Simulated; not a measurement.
Reactions of C2H7NSi2 (`C[SiH2][SiH]1C=N1`).

Calculated with an electronic-structure code (gas phase, PBE0-D4/def2-TZVP geometries, no zero-point term in ΔE). CCSD(T)/CBS is the MP2 limit (def2-TZVPP, def2-QZVPP) plus CCSD(T) − MP2 in def2-TZVPP, frozen cores. This one scheme is used for every species. Functionals use def2-TZVPP. Triplets are unrestricted, without spin–orbit coupling. def2 core potentials past Kr. For Br, Ge, Sn outer-core shells are correlated without core-valence functions, which leaves a few kJ/mol of doubt a bond. Scalar relativity is left out up to krypton. One conformer a species, not always the lowest. Close contacts that the SMILES don't draw, and that count in the energies: Br···Al 2.72 Å in `[OH][AlH][CH2]Br`.

```json
{"reaction": "`C[SiH2][SiH]1C=N1` + H₂ → `[SiH3][SiH]1C=N1` + CH₄", "ωB97M-V (kJ/mol)": "-28", "CCSD/CBS(def2) (kJ/mol)": "-31", "CCSD(T)/CBS(def2) (kJ/mol)": "-27"}
{"reaction": "`C[SiH2][SiH]1C=N1` + NH₃ → `N[SiH]1C=N1` + `C[SiH3]`", "ωB97M-V (kJ/mol)": "-61", "CCSD/CBS(def2) (kJ/mol)": "-59", "CCSD(T)/CBS(def2) (kJ/mol)": "-53"}
{"reaction": "`C[SiH2][SiH]1C=N1` + `N[Si](F)(F)F` → `N[SiH]1C=N1` + `C[SiH2][Si](F)(F)F`", "ωB97M-V (kJ/mol)": "23", "CCSD/CBS(def2) (kJ/mol)": "25", "CCSD(T)/CBS(def2) (kJ/mol)": "28"}
{"reaction": "`C[SiH2][SiH]1C=N1` + H₂O → `O[SiH]1C=N1` + `C[SiH3]`", "ωB97M-V (kJ/mol)": "-101", "CCSD/CBS(def2) (kJ/mol)": "-97", "CCSD(T)/CBS(def2) (kJ/mol)": "-90"}
{"reaction": "`C[SiH2][SiH]1C=N1` → `CC1=N[SiH2][SiH2]1`", "ωB97M-V (kJ/mol)": "-52", "CCSD/CBS(def2) (kJ/mol)": "-54", "CCSD(T)/CBS(def2) (kJ/mol)": "-52"}
{"reaction": "`C[SiH2][SiH]1C=N1` + `[OH][AlH][CH2]Br` → `BrC[SiH]1C=N1` + `C[SiH2][AlH][OH]`", "ωB97M-V (kJ/mol)": "20", "CCSD/CBS(def2) (kJ/mol)": "16", "CCSD(T)/CBS(def2) (kJ/mol)": "19"}
{"reaction": "`C[SiH2][SiH]1C=N1` + `[GeH3][Br]` → `[SiH3][SiH]1C=N1` + `[CH3][GeH2][Br]`", "ωB97M-V (kJ/mol)": "3", "CCSD/CBS(def2) (kJ/mol)": "-1", "CCSD(T)/CBS(def2) (kJ/mol)": "-1"}
{"reaction": "`C[SiH2][SiH]1C=N1` + `[SiH3][NH][SnH3]` → `C[SiH2][NH][SnH3]` + `[SiH3][SiH]1C=N1`", "ωB97M-V (kJ/mol)": "-6", "CCSD/CBS(def2) (kJ/mol)": "-6", "CCSD(T)/CBS(def2) (kJ/mol)": "-6"}
{"reaction": "`C[SiH2][SiH]1C=N1` + `C[SiH](O)O` → `C[SiH]1C=N1` + `C[SiH2][SiH](O)O`", "ωB97M-V (kJ/mol)": "26", "CCSD/CBS(def2) (kJ/mol)": "26", "CCSD(T)/CBS(def2) (kJ/mol)": "28"}
{"reaction": "`C[SiH2][SiH]1C=N1` → `[SiH3][SiH]1C=N1` + `[CH2]` (triplet)", "ωB97M-V (kJ/mol)": "479", "CCSD/CBS(def2) (kJ/mol)": "465", "CCSD(T)/CBS(def2) (kJ/mol)": "476"}
```

Largest T1 diagnostic: 0.017, for `[SiH3][SiH]1C=N1`.

Wall-clock times of runs on species here (2 to 13 atoms): PBE0-D4/def2-TZVPP single point (23 runs), 0.05 to 4.9 s each on 2 to 4 threads, plus one NVIDIA H100 GPU for one of the runs; B97M-V/def2-TZVPP single point (17 runs), 0.15 to 14 s each on 2 to 4 threads; PBE0-D4/def2-TZVP relaxation (23 runs), 0.15 s to 1.9 min each on 2 to 4 threads, plus one NVIDIA H100 GPU for one of the runs; PBE0-D4/def2-TZVP vibrational analysis (17 runs), 0.15 s to 4.8 min each on 2 to 4 threads. They ran on various AMD EPYC, Arm Neoverse and Intel Xeon processors (where recorded). Some hosts and some GPUs were shared with other jobs. The program was a development build.
